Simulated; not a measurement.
**Cost against result**

Saddle point of CH$_{7}$NO$_{2}$Si, singlet (CH₅NOSi ([NH2][C]([O])[SiH3]) + H₂O → CH₅NOSi ([NH][C]([OH])[SiH3]) + H₂O; bonds formed: H1–O7, O5–H6; bonds broken: H1–N2, H6–O7), PBE0-D4/def2-TZVP structure:

H1  (-0.736, 1.583, -0.701)
N2  (-0.723, 0.799, 0.336)
C3  (0.046, -0.207, 0.027)
Si4  (0.419, -1.670, 1.191)
O5  (0.609, -0.257, -1.129)
H6  (0.235, 0.738, -1.684)
O7  (-0.405, 1.780, -1.833)
H8  (-1.146, 0.787, 1.251)
H9  (-0.057, -2.919, 0.551)
H10  (-0.293, -1.447, 2.478)
H11  (1.882, -1.733, 1.420)
H12  (0.169, 2.546, -1.908)
(Å)

Barriers are electronic and count from the start structure reached by relaxing down the imaginary mode.

Computed with an electronic-structure code (basis: as named in each row); correlated methods freeze the cores. B3LYP uses VWN-RPA correlation. Extrapolation: Hartree–Fock as exp(−7.88 √X), correlation as X^−2.97.

Times are rough, for one single point on 8 threads of a shared host (Intel Xeon 6975P-C).

The estimate by CCSD(T) at an estimated basis limit (MP2 extrapolated from triple and quadruple zeta, plus CCSD(T) − MP2 in triple zeta) is 21.68 kcal/mol.

```csv
method,basis,time (s),barrier (kcal/mol),method less estimate
HF,STO-3G,under 1,11.89,-9.79
PBE-D4,STO-3G,under 1,-28.61,-50.29
SPW92,def2-SVP,under 1,3.87,-17.81
B3LYP-D4,6-31G,under 1,18.99,-2.69
PBE-D4,def2-SVP,under 1,12.20,-9.48
PBE0-D4,def2-SVP,under 1,16.14,-5.54
SPW92,def2-TZVPP,under 1,7.18,-14.50
PBE-D4,def2-TZVPP,under 1,15.37,-6.31
BLYP-D4,def2-TZVPP,under 1,18.65,-3.03
BHLYP-D4,def2-TZVPP,under 1,24.84,3.16
B3LYP-D4,def2-TZVPP,under 1,20.78,-0.90
PBE0-D4,def2-TZVPP,under 1,18.53,-3.15
wB97M-V,def2-SVP,1,18.48,-3.20
CAM-B3LYP-D4,def2-TZVPP,1,20.48,-1.20
r2SCAN-D4,def2-TZVPP,1,17.05,-4.63
r2SCAN0-D4,def2-TZVPP,1,19.44,-2.24
CCSD(T),def2-SVP,2,21.47,-0.21
B2PLYP,def2-TZVPP,2,21.23,-0.45
PBE-QIDH,def2-TZVPP,2,20.23,-1.45
B97M-V,def2-TZVPP,2,23.02,1.34
wB97X-V,def2-TZVPP,2,21.32,-0.36
wB97M-V,def2-TZVPP,2,21.51,-0.17
RPA on PBE,def2-TZVPP,2,20.62,-1.06
MP2,def2-QZVPP,7,19.95,-1.73
CCSD(T),def2-TZVPP,23,21.21,-0.47
```

All methods are single points on the PBE0-D4 structures; a negative value means that the method puts the saddle structure below the start.

The T1 diagnostic stays at or below 0.016.

Labels in which every atom is bracketed show which atoms are joined, not bond orders.
